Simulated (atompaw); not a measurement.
Building the PAW (atompaw) potential for Cm (LDA (PW92), scalar-relativistic).

Cm, PAW, made with atompaw 4.2.0.5 (LDA (PW92), scalar-relativistic). Core [Xe] 4f14 5d10, reference 5f7 6s2 6p6 6d1 7s2 7p0. Waves: 6s (bound): rc 2.35 bohr; 7s (bound): rc 2.00 bohr; 6p (bound): rc 2.70 bohr; 7p (bound, empty): rc 3.00 bohr; 6d (bound): rc 3.00 bohr; 6d channel at 0.6 Ry: rc 2.70 bohr; 5f (bound): rc 1.70 bohr; 5f channel at 4.55 Ry: rc 1.70 bohr. Local part: troulliermartins scheme with l = 4 at 0.5 Ry, radius 2.45 bohr. Core correction: smooth core density matched at 2.05 bohr. Augmentation charge: sinc compensation charge, radius 2.50 bohr; PAW radius 3.00 bohr; waves and projectors: custom polynom vanderbiltortho.

Poles of the logarithmic derivatives, all-electron (AE) and pseudo (PS). s: poles at -4.1, 2.0 (AE) and -4.1, 2.0 (PS) Ry. p: poles at -1.8, 3.8 (AE) and -1.8, 2.8 (PS) Ry. d: poles at 0.7 (AE) and 0.7, 2.8 (PS) Ry. f: poles at -0.5, 3.7 (AE) and -0.5, 3.7 (PS) Ry. Test radius 3.02 bohr.

* Cutoffs needed: 70 Ry and 100 Ry (the cutoffs (Ry, on a coarse ladder) from which the occupation-weighted sum of valence levels, in a spherical-Bessel basis at the reference potential, stays within 10 and 1 mRy of its value at 400 Ry)
* Ghost test: ghost state, extra bound levels that the all-electron valence spectrum of the same l lacks: s at -274.6 eV; a true bound ghost makes a file unfit for plane-wave use (spherical-Bessel basis up to 400 Ry, 20 bohr box)
* Lowest eigenvalue of the overlap operator: 0.05 (s channel)
* Overlap eigenvalues printed by atompaw (projector basis): 0.0527, 0.0563, 1.01, 1.32, 34.9, 280, 319, 823
* Share of each valence orbital outside the PAW sphere: 6s 0 %, 7s 70 %, 6p 3 %, 7p 94 %, 6d 45 %, 5f 2 %

The atompaw run behind this took 16 s on one thread (processor not recorded).
